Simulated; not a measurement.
The iridium ion Ir11+, 66 electrons, occupied as [Kr] 4d10 4f14 5s2 5p3.5 6p0.5 (fractional occupations, a model configuration).

Method: Dirac Kohn-Sham, PBE, spin-unpolarised, spherical densities, point nucleus; open shells fill j = l - 1/2 first; computed with a radial shooting solver on a logarithmic mesh with Libxc functionals.

Energy parts (eV):
| part | energy |
|---|---|
| total | -484937.33 |
| kinetic | 552991.70 |
| electron-nucleus | -1204348.25 |
| Hartree | 175723.88 |
| exchange-correlation | -9304.66 |

Orbitals (lengths in bohr, moments of r in powers of bohr; <r^-3> diverges for s and p1/2; r(90%) holds 90 % of the orbital's charge):
| orbital | occ. | eigenvalue (eV) | r(90%) | <r^2> | <r^-3> | small-component weight |
|---|---|---|---|---|---|---|
| 1s1/2 | 2 | -76222.56 | 0.0318 | 0.0004193 | - | 8.51e-02 |
| 2s1/2 | 2 | -13488.41 | 0.114 | 0.006357 | - | 1.94e-02 |
| 2p1/2 | 2 | -12927.97 | 0.100 | 0.004516 | - | 1.95e-02 |
| 2p3/2 | 4 | -11299.91 | 0.111 | 0.005709 | 18750 | 1.74e-02 |
| 3s1/2 | 2 | -3304.582 | 0.279 | 0.04135 | - | 6.45e-03 |
| 3p1/2 | 2 | -3053.907 | 0.271 | 0.03781 | - | 6.39e-03 |
| 3p3/2 | 4 | -2697.223 | 0.292 | 0.04429 | 4315 | 5.80e-03 |
| 3d3/2 | 4 | -2279.607 | 0.265 | 0.03410 | 751.0 | 5.68e-03 |
| 3d5/2 | 6 | -2202.496 | 0.271 | 0.03586 | 629.4 | 5.52e-03 |
| 4s1/2 | 2 | -857.8514 | 0.607 | 0.2020 | - | 2.16e-03 |
| 4p1/2 | 2 | -752.0415 | 0.619 | 0.2068 | - | 2.07e-03 |
| 4p3/2 | 4 | -667.5248 | 0.667 | 0.2402 | 1025 | 1.84e-03 |
| 4d3/2 | 4 | -494.1742 | 0.703 | 0.2557 | 158.9 | 1.65e-03 |
| 4d5/2 | 6 | -478.4300 | 0.718 | 0.2675 | 130.3 | 1.59e-03 |
| 5s1/2 | 2 | -281.0003 | 1.31 | 0.9539 | - | 5.97e-04 |
| 4f5/2 | 6 | -257.0797 | 0.829 | 0.3217 | 26.52 | 1.23e-03 |
| 4f7/2 | 8 | -253.8536 | 0.840 | 0.3296 | 25.28 | 1.20e-03 |
| 5p1/2 | 2 | -244.8351 | 1.39 | 1.069 | - | 5.36e-04 |
| 5p3/2 | 1.5 | -227.6057 | 1.48 | 1.215 | 212.0 | 4.85e-04 |
| 6p1/2 | 0.5 | -123.1756 | 2.59 | 3.850 | - | 2.13e-04 |
| 6p3/2 | 0 | -117.3573 | 2.71 | 4.230 | 73.08 | 2.00e-04 |

The highest occupied level is 6p1/2 at -123.18 eV. Summed over all electrons, <r^2> = 17.50 bohr^2, which gives a Langevin (diamagnetic) susceptibility term of -13.9 x 10^-6 cm^3/mol.

Time and hardware: the calculation behind this took 0.15 s of wall time on one thread (processor not recorded).
